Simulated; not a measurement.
Li, 3 electrons, occupied as 1s1 2s1 3s1 (not the ground configuration). Method: non-relativistic Kohn-Sham, PBEsol, spin-polarised, spherical densities, point nucleus; open shells are filled with parallel spins first; computed with a radial shooting solver on a logarithmic mesh with Libxc functionals.

Unscreened Slater integrals over Kohn-Sham orbitals (eV). They are taken over the spin-up orbitals.

integral     value
F0(3s,3s)   3.1835
F0(3s,2s)   4.0679
G0(3s,2s)  0.23392
F0(3s,1s)   4.4535
G0(3s,1s)  0.11681
F0(2s,2s)   9.7983
F0(2s,1s)   13.649
G0(2s,1s)   1.0908
F0(1s,1s)   50.119

The calculation behind this took 0.05 s (wall time) on one thread of AMD EPYC 7R43. The host was shared with other jobs, which can slow a run.
